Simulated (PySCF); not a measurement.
Species: Bi(OMe)3, C3H9BiO3.
Bonds: Bi1–O2, Bi1–O7, Bi1–O12, O2–C3, O7–C8, O12–C13. Hydrogens: H4, H5, H6 on C3; H9, H10, H11 on C8; H14, H15, H16 on C13.

Computed, not measured: PBE0-D3(BJ)/def2-SVP geometry optimisation, gas phase, def2 core potentials past Kr in PySCF 2.14.0.

Problem. What internal coordinates does the optimisation give?

Solution. 
```json
{"bond": "Bi1–O2, Bi1–O7, Bi1–O12", "length (pm)": "208.9"}
{"bond": "O2–C3, O7–C8, O12–C13", "length (pm)": "140.1"}
{"bond": "C3–H4 and 8 like bonds", "length (pm)": "110.6"}
```

Bonds in one row agree within 1 pm and their mean is given. A selection of angles:
```json
{"angle": "O2–Bi1–O7", "degrees": "96.7"}
{"angle": "O2–Bi1–O12", "degrees": "96.4"}
{"angle": "Bi1–O2–C3", "degrees": "121.6"}
{"angle": "O2–C3–H4", "degrees": "108.8"}
{"angle": "O2–C3–H5", "degrees": "111.9"}
{"angle": "O2–C3–H6", "degrees": "112.9"}
{"angle": "H4–C3–H5", "degrees": "107.6"}
```

Torsions: O7–Bi1–O2–C3 -86° (synclinal); O2–Bi1–O7–C8 8° (synperiplanar); O2–Bi1–O12–C13 -88° (synclinal). The mirror-image conformer, all signs reversed, is as good.

Of the pairs four or more bonds apart, O7···H16 is among the closest relative to their van der Waals radii: 2.53 Å, 93 % of the sum of Bondi's values. All 3 Bi–O bonds measure 2.089 Å. Bi1 (bismuth bonded to 3 O) is pyramidal (angles 96.7°, 96.4° and 96.2°, sum 289.3°, 1.06 Å off the plane of its three neighbours). All 3 C–O bonds measure 1.401 Å.

Whether it is a minimum is left open (no frequencies). One conformer, not necessarily the lowest.

The run took 3.1 min of wall time on one thread of an Intel Xeon Platinum 8488C, shared host with 96 logical CPUs at a one-minute load of 33, and the process peaked at 0.62 GiB of memory. That covers the optimisation of the geometry.
